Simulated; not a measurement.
U I, configuration [Rn] 5f3 6d1 7s2.

Method: scalar-relativistic Kohn-Sham, PBE, spin-polarised, spherical densities, finite nucleus; open shells are filled with parallel spins first (spin-orbit coupling, left out, can overturn this in heavy ions); Fermi nuclear charge, rms radius 5.8571 fm; computed with a radial shooting solver on a logarithmic mesh with Libxc functionals.

Energy parts (eV):
| part | energy |
|---|---|
| total | -760869.84 |
| kinetic | 893536.86 |
| electron-nucleus | -1924874.45 |
| Hartree | 283302.90 |
| exchange-correlation | -12835.16 |

Orbitals (lengths in bohr, moments of r in powers of bohr):
orbital  occ.  eigenvalue (eV)       <r^4>      <r>
1s up       1        -115919.4   1.961e-07  0.01366
1s down     1        -115919.4   1.961e-07  0.01366
2s up       1        -21676.91  0.00002685  0.05733
2s down     1        -21676.89  0.00002685  0.05733
2p up       3        -18023.36  0.00002441  0.05340
2p down     3        -18023.35  0.00002441  0.05340
3s up       1        -5473.489   0.0009469   0.1479
3s down     1        -5473.233   0.0009469   0.1479
3p up       3        -4458.537    0.001128   0.1521
3p down     3        -4458.271    0.001128   0.1521
3d up       5        -3574.439   0.0008712   0.1383
3d down     5        -3574.229   0.0008711   0.1383
4s up       1        -1394.642     0.01915   0.3203
4s down     1        -1394.466     0.01915   0.3203
4p up       3        -1062.848     0.02658   0.3449
4p down     3        -1062.702     0.02657   0.3449
4d up       5        -727.8006     0.03346   0.3580
4d down     5        -727.6411     0.03344   0.3580
4f up       7        -372.7117     0.03876   0.3546
4f down     7        -372.4592     0.03868   0.3546
5s up       1        -309.9585      0.3479   0.6678
5s down     1        -309.0769      0.3460   0.6670
5p up       3        -207.5840      0.5745   0.7519
5p down     3        -206.3979      0.5703   0.7506
5d up       5         -99.5052       1.193   0.8842
5d down     5         -97.9766       1.183   0.8821
5f up       3          -3.9900       19.64    1.486
5f down     0          -2.2535       26.73    1.528
6s up       1         -48.4371       8.381    1.471
6s down     1         -46.5971       8.491    1.475
6p up       3         -23.8488       20.70    1.816
6p down     3         -22.2267       21.50    1.828
6d up       1          -2.6877       291.8    3.193
6d down     0          -1.7549       466.3    3.479
7s up       1          -4.4653       510.2    4.008
7s down     1          -3.8298       615.2    4.175

The highest occupied level is 6d up at -2.688 eV. Spin moment in Bohr magnetons: 4. For comparison, the ionisation energy in NIST's Atomic Spectra Database is 6.194 eV (measured). In exact Kohn-Sham theory the highest level is minus the ionisation energy, but local and semilocal functionals leave it too shallow, through self-interaction and a potential that decays too fast; potentials with the right tail come closer. The spin density at the nucleus is 0.57 e/bohr^3 (1s 0.06, 2s -0.91, 3s -5.71, 4s 5.86, 5s -26.30, 6s 10.38, 7s 17.20). The density falls to 0.001 e/bohr^3 at r = 5.36 bohr.

Timing: the run behind this needed 0.4 s of wall time on one thread (processor not recorded).
